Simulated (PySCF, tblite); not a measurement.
Isomers of C7H4NOP, one GFN2-xTB conformer each. Single-point energies are computed at PBE0/pcSseg-1 (PySCF, gas phase, no added dispersion term), electronic only.

Question: Rank them by PBE0/pcSseg-1 energy, lowest first (kcal/mol).
A. `[CH:1]#[C:2][c:3]1[cH:4][n:5][cH:6][p:7][c:8]1[CH:9]=[O:10]` with P7–C8–C9–O10 0°
B. `C#Cc1pc(C)oc1C#N`

Answer: A (0.0), B (1.5).

As drawn, the lower has a C=O bond, which the higher lacks; the higher has a C≡N group, which the lower lacks. Neighbours under 2.5 kcal/mol apart (C#Cc1cncpc1C=O and C#Cc1pc(C)oc1C#N) can change places with a better method, another conformer or zero-point energy. GFN2-xTB itself gives, in the same order: 0.2, 0.0. GFN2-xTB puts C#Cc1pc(C)oc1C#N lowest instead.

Q: Which frontier levels, dipoles and rotational constants go with these structures?

A: 
| SMILES | HOMO (eV, PBE0/pcSseg-1) | LUMO (eV) | dipole (D) | A, B, C (MHz) |
| --- | --- | --- | --- | --- |
| C#Cc1cncpc1C=O | -7.50 | -3.11 | 2.83 | 1501, 1260, 685.2 |
| C#Cc1pc(C)oc1C#N | -7.28 | -2.06 | 3.92 | 1742, 1017, 644.9 |

Q: What happens when harmonic zero-point energies from GFN2-xTB frequencies are added?

A: 
| SMILES | ZPE (kcal/mol) | electronic (kcal/mol) | with ZPE (kcal/mol) |
| --- | --- | --- | --- |
| C#Cc1cncpc1C=O | 54.4 | 0.0 | 0.0 |
| C#Cc1pc(C)oc1C#N | 54.7 | 1.5 | 1.8 |

The zero-point energies span 0.3 kcal/mol. The order is unchanged.

Timing: of two of the runs behind this (PBE0/pcSseg-1 NMR shielding; inputs of 14 atoms), the shorter needed 93 s of wall time and the longer 2.1 min, on one thread (processor not recorded).
